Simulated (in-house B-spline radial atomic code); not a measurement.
Db3+: [Rn] 5f14 6d2

Level of theory: Dirac-Kohn-Sham BHandHLYP, spherical fractional occupations, exact exchange averaged over the configuration, Fermi nucleus of rms radius 5.95995 fm; calculated with an all-electron radial atomic-structure program (B-spline basis).

Effective charges: Z_r = [3n² - l(l+1)]/(2<r>) from the radius, Z_e = n√(-2ε) from the energy, and Slater's rules. Values are occupation-weighted means over j. An effective charge above Z reflects the relativistic contraction of the inner shells.

```csv
shell,electrons,ε (eV),<r> (bohr),Z_r,Z_e,Slater
1s,2,-161590,0.01106,135.61,108.98,104.70
2s,2,-31969,0.04547,131.97,96.95,100.85
2p,6,-25956,0.04405,113.50,87.36,100.85
3s,2,-8469.4,0.1194,113.03,74.85,93.75
3p,6,-6809.5,0.1256,99.53,67.12,93.75
3d,10,-5305.5,0.1173,89.48,59.24,83.85
4s,2,-2367.9,0.257,93.40,52.77,77.25
4p,6,-1816.2,0.2799,82.18,46.22,77.25
4d,10,-1259.7,0.2925,71.79,38.49,65.85
4f,14,-768.63,0.2808,64.10,30.06,54.45
5s,2,-598.04,0.518,72.39,33.15,47.35
5p,6,-414.75,0.5853,62.36,27.61,47.35
5d,10,-221.28,0.6779,50.89,20.16,33.85
6s,2,-118.06,1.119,48.26,17.67,15.35
6p,6,-71.109,1.383,38.32,13.72,15.35
5f,14,-55.946,0.8951,35.19,10.14,22.45
6d,2,-30.066,2.073,24.60,8.92,4.65
```

The least bound orbital is 6d5/2 at -29.5 eV, and it is also the most diffuse (<r> = 2.114 bohr).

Spin-orbit splittings of the orbital energies (j = l + 1/2 above j = l - 1/2 when positive): 2p 7576 eV, 3p 1812 eV, 3d 332.4 eV, 4p 505.1 eV, 4d 86.99 eV, 4f 24.7 eV, 5p 135.9 eV, 5d 20.09 eV, 6p 24.21 eV, 5f 3.454 eV, 6d 1.415 eV.

For the 1s electron the small component carries 17.5 % of the norm, the zero-frequency Breit interaction raises the level by 823.1 eV, self-energy by 616.7 eV, and vacuum polarisation lowers it by 191.2 eV.

The density falls to 0.001 bohr⁻³ at 3.61 bohr; Σ<r²> = 50.333 bohr² gives, by the non-relativistic formula and without the paramagnetism of open shells, a Langevin diamagnetic susceptibility of -39.86×10⁻⁶ cm³/mol.

Run time: the run behind this needed 3.4 s (wall time) on one thread (processor not recorded).
